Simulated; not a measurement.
Reactions of FHO3W (`[O]=[W](=[O])([OH])[F]`).

Calculated with an electronic-structure code (gas phase, PBE0-D4/def2-TZVP geometries, no zero-point term in ΔE). CCSD(T)/CBS is the MP2 limit (def2-TZVPP, def2-QZVPP) plus CCSD(T) − MP2 in def2-TZVPP, frozen cores. This one scheme is used for every species. Functionals use def2-TZVPP. B3LYP here is the variant with VWN-RPA as its local correlation; programs differ in this. Elements past krypton have def2 core potentials. For Ga, V, W outer-core shells are correlated without core-valence functions, which leaves a few kJ/mol of doubt a bond. Scalar relativity is left out up to krypton. One conformer a species, not always the lowest.

```csv
reaction,ωB97X-V (kJ/mol),r2SCAN-D4 (kJ/mol),B3LYP-D4 (kJ/mol),B2PLYP (kJ/mol)
`[O]=[W](=[O])([OH])[F]` + `CBSCF` → `[CH3][W](=[O])(=[O])[OH]` + `FBSCF`,12,15,8,8
`[O]=[W](=[O])([OH])[F]` + `O[Si@H]1S[C@H]1F` → `[O]=[W](=[O])([OH])[OH]` + `F[C@H]1S[Si@@H]1F`,-3,-2,-5,-5
`[O]=[W](=[O])([OH])[F]` + `C[N](C)[Ga]([OH])[Cl]` → `C[N](C)[W](=[O])(=[O])[F]` + `[OH][Ga]([OH])[Cl]`,-6,-9,-9,-12
`[O]=[W](=[O])([OH])[F]` + NH₃ → `[NH2][W](=[O])(=[O])[OH]` + H–F,57,60,53,55
`[O]=[W](=[O])([OH])[F]` + vanadium oxytrichloride → `[O]=[W](=[O])([F])[Cl]` + `[O]=[V]([OH])([Cl])[Cl]`,-11,-10,-7,-2
```

(1) Give the CCSD(T)/CBS values in the same order. (An estimate is asked.)

Largest T1 diagnostic: 0.032, for `[O]=[V]([Cl])([Cl])[Cl]`, so its coupled-cluster energy is less sure.

Results:

(1) Computed: 1, -8, -13, 42, -11 kJ/mol.

Wall times of runs on species here (2 to 13 atoms): PBE0-D4/def2-TZVPP single point (16 runs), 0.15 to 4.9 s each on 2 to 4 threads, plus one NVIDIA H100 GPU for 2 of the runs; CCSD(T)/def2-TZVPP single point (16 runs), 0.25 s to 3.7 min each on 2 to 4 threads, plus one NVIDIA H100 GPU for 2 of the runs. They ran on various AMD EPYC, Arm Neoverse and Intel Xeon processors (where recorded). Some hosts and some GPUs were shared, so the times are rough. The program was a development build.
